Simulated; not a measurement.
Pa XIX, configuration [Xe] 4f14 5d5.

All-electron calculation, Dirac Kohn-Sham, BLYP, spin-unpolarised, spherical densities, finite nucleus; open shells fill j = l - 1/2 first; Fermi nuclear charge, rms radius 5.6995 fm. Program: a radial shooting solver on a logarithmic mesh with Libxc functionals.

Energy parts (hartree):
| part | energy |
|---|---|
| total | -27181.3339 |
| kinetic | 33074.9571 |
| electron-nucleus | -68971.1679 |
| Hartree | 9171.3897 |
| exchange-correlation | -456.5128 |

Orbitals (lengths in bohr, moments of r in powers of bohr; r(90%) holds 90 % of the orbital's charge):
orbital  occ.  eigenvalue (hartree)      <r^2>  <1/r>  r(90%)
1s1/2       2             -4152.886  0.0002703  120.1  0.0257
2s1/2       2             -783.3843   0.003987  30.31  0.0909
2p1/2       2             -756.3756   0.002751  30.29  0.0788
2p3/2       4             -623.1108   0.003916  22.50  0.0921
3s1/2       2             -206.8571    0.02577  11.05   0.221
3p1/2       2             -194.4220    0.02315  10.96   0.213
3p3/2       4             -163.7850    0.02928  8.907   0.238
3d3/2       4             -143.7447    0.02200  8.811   0.213
3d5/2       6             -137.4867    0.02363  8.391   0.220
4s1/2       2             -61.95717     0.1195  4.742   0.466
4p1/2       2             -56.33816     0.1192  4.636   0.469
4p3/2       4             -48.35429     0.1467  3.930   0.519
4d3/2       4             -39.30477     0.1461  3.752   0.528
4d5/2       6             -37.82516     0.1548  3.605   0.543
4f5/2       6             -25.94238     0.1480  3.342   0.551
4f7/2       8             -25.55711     0.1522  3.287   0.558
5s1/2       2             -23.13273     0.4915  2.160   0.932
5p1/2       2             -20.89417     0.5259  2.063   0.968
5p3/2       4             -18.83470     0.6291  1.820    1.06
5d3/2       4             -15.40288     0.7349  1.653    1.15
5d5/2       1             -15.05493     0.7690  1.606    1.18

The highest occupied level is 5d5/2 at -409.67 eV. The density falls to 0.001 e/bohr^3 at r = 1.85 bohr.

Run time: the calculation behind this needed 0.17 s of wall time on one thread (processor not recorded).
